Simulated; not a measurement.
Reactions of CH4OS2W (`[CH3][W]([OH])(=[S])=[S]`).

Computed with an electronic-structure code on PBE0-D4/def2-TZVP structures; ΔE is electronic, products minus reactants. CCSD(T)/CBS is the MP2 limit (def2-TZVPP, def2-QZVPP) plus CCSD(T) − MP2 in def2-TZVPP, frozen cores. This one scheme is used for every species. Elements past krypton have def2 core potentials. For W outer-core shells are correlated without core-valence functions, which leaves a few kJ/mol of doubt a bond. One conformer a species, not always the lowest.

| reaction | CCSD(T)/CBS(def2) (kJ/mol) |
| --- | --- |
| `[CH3][W]([OH])(=[S])=[S]` + HCl → `[OH][W](=[S])(=[S])[Cl]` + CH₄ | ? |
| `[CH3][W]([OH])(=[S])=[S]` + NH₃ → `[CH3][W]([NH2])(=[S])=[S]` + H₂O | 13 |
| `[CH3][W]([OH])(=[S])=[S]` + H–F → `[CH3][W]([F])(=[S])=[S]` + H₂O | -15 |
| `[CH3][W]([OH])(=[S])=[S]` + HCl → `[CH3][W](=[S])(=[S])[Cl]` + H₂O | -29 |
| `[CH3][W]([OH])(=[S])=[S]` + `CNC` → `C[N](C)[W]([CH3])(=[S])=[S]` + H₂O | -16 |
| `[CH3][W]([OH])(=[S])=[S]` + `CNC` → `C[N](C)[W]([OH])(=[S])=[S]` + CH₄ | ? |
| `[CH3][W]([OH])(=[S])=[S]` + H–F → `[OH][W]([F])(=[S])=[S]` + CH₄ | ? |
| `[CH3][W]([OH])(=[S])=[S]` + NH₃ → `[NH2][W]([OH])(=[S])=[S]` + CH₄ | -83 |
| `[CH3][W]([OH])(=[S])=[S]` + H₂O → `[OH][W]([OH])(=[S])=[S]` + CH₄ | -98 |

(1) Fill in the missing values. (An estimate is asked.)

Largest T1 diagnostic: 0.023, for `[OH][W]([OH])(=[S])=[S]`.

Answers

(1) The program gave: `[CH3][W]([OH])(=[S])=[S]` + HCl → `[OH][W](=[S])(=[S])[Cl]` + CH₄: -131.4 kJ/mol; `[CH3][W]([OH])(=[S])=[S]` + `CNC` → `C[N](C)[W]([OH])(=[S])=[S]` + CH₄: -107.8 kJ/mol; `[CH3][W]([OH])(=[S])=[S]` + H–F → `[OH][W]([F])(=[S])=[S]` + CH₄: -115.4 kJ/mol.

Wall times of runs on species here (2 to 16 atoms): CCSD(T)/def2-QZVPP single point (5 runs), 0.75 to 10 s each on 2 threads; PBE0-D4/def2-TZVP vibrational analysis (16 runs), 0.8 s to 3.3 min each on 2 to 4 threads, plus one NVIDIA H100 GPU for 2 of the runs. They ran on various AMD EPYC and Arm Neoverse processors (where recorded). Some hosts and some GPUs were shared, so the times are rough. The program was a development build.
